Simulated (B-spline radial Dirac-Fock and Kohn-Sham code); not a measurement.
# Th³⁺ 5d5/2: cross section and angular parameters

System: thorium as Th³⁺, [Rn] 5f1; threshold 115.6 eV (orbital energy of the model). Calculated with an atomic code on a B-spline grid, using Dirac-Hartree-Slater photoionisation with a Latter tail; cross sections with all multipoles, angular parameters from the dipole term and its interference with E2.

```
hν (eV)  σ (kb)       β       γ       δ
    203     236   1.187   0.504  -0.050
    292     136  -0.639   0.030  -0.004
    447     143   0.086   0.059   0.073
    458     142   0.134   0.077   0.072
    577     130   0.525   0.209   0.052
    600     127   0.581   0.222   0.048
    617     124   0.620   0.230   0.045
    635     122   0.658   0.236   0.042
    731     108   0.821   0.242   0.028
    768     103   0.872   0.237   0.024
    890    87.7   1.004   0.201   0.013
   1000       ?       ?       ?       ?
 1253.6    55.6   1.221   0.068   0.002
   1380    48.0   1.264   0.032   0.001
 1486.9    42.5   1.293   0.007   0.001
   1640    36.0   1.325  -0.019   0.002
   1870    28.5   1.359  -0.040   0.005
   1910    27.4   1.363  -0.042   0.005
 2984.4    11.2   1.410   0.039   0.021
   3570    7.50   1.406   0.138   0.030
   3800    6.48   1.401   0.181   0.034
   5410    2.70   1.354   0.500   0.060
 5414.7    2.69   1.354   0.501   0.060
   6000    2.06   1.333   0.614   0.069
   6190    1.89   1.326   0.650   0.072
   8750   0.716   1.235   1.087   0.116
  13300   0.201   1.095   1.660   0.194
  13600   0.187   1.087   1.692   0.199
```

Question: Give the values at 1000 eV.

Answer: σ = 76.1 kb, β = 1.091, γ = 0.159, δ = 0.008.
